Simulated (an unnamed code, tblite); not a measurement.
Cost and result up the ladder for BeMe(C6F5) (C7H3BeF5) (16 atoms). Charge 0, multiplicity 1. Geometry: r2SCAN-D4/def2-SVP.

Cartesian coordinates in Å:
```
Be -0.643 -0.905 -1.451
C -1.202 -1.727 -2.787
H -2.042 -1.205 -3.282
H -1.570 -2.740 -2.538
H -0.423 -1.861 -3.559
C -0.060 -0.067 -0.101
C -0.213 1.315 0.037
F -0.848 2.009 -0.919
C 0.270 2.029 1.134
F 0.108 3.345 1.232
C 0.938 1.333 2.147
F 1.406 1.989 3.198
C 1.115 -0.051 2.055
F 1.751 -0.702 3.023
C 0.613 -0.717 0.937
F 0.798 -2.044 0.875
```

The unnamed code on 6 threads of AMD EPYC on a shared host; xTB runs through tblite on one thread. Times are rough, summed over both states, and most runs start from the orbitals of an earlier one. PBE0-D4/def2-TZVP serves as the yardstick here, not as an exact answer. The other state is a doublet.

The xTB rows come from tblite. HOMO above LUMO, or a gap near zero within one spin, warns that the state may not be the lowest or that an electron is smeared out.

Raw xTB energies of ions are shifted by several eV.

| level | functions | vertical IE (eV) | difference from PBE0-D4/def2-TZVP (eV) | remarks |
| --- | --- | --- | --- | --- |
| LDA (SPW92)/def2-TZVP | 409 | 9.27 | -0.13 | gap within one spin near zero (+1 doublet) |
| PBE0-D4/def2-TZVP (with forces) | 409 | 9.40 | 0.00 | – |
| GFN1-xTB | 58 | 14.84 | 5.44 | – |
| PBE-D4/def2-TZVP | 409 | 9.01 | -0.39 | gap within one spin near zero (+1 doublet) |
| GFN2-xTB | 55 | 14.18 | 4.78 | – |

Q: Estimate how long each takes.

A: LDA (SPW92)/def2-TZVP 38 s; PBE-D4/def2-TZVP 90 s; PBE0-D4/def2-TZVP (with forces) 2.7 min. On shared hardware such times vary by a factor of up to 3.

Time and hardware: AMD EPYC. PBE-D4/def2-TZVP single point in the unnamed code (2 runs), 14 to 76 s each on 6 threads; PBE0-D4/def2-TZVP single point in the unnamed code (2 runs), 39 s to 2.1 min each on 6 threads. Each time covers all that its run computed. The machines were shared, so the times are rough. The unnamed code was a development build.
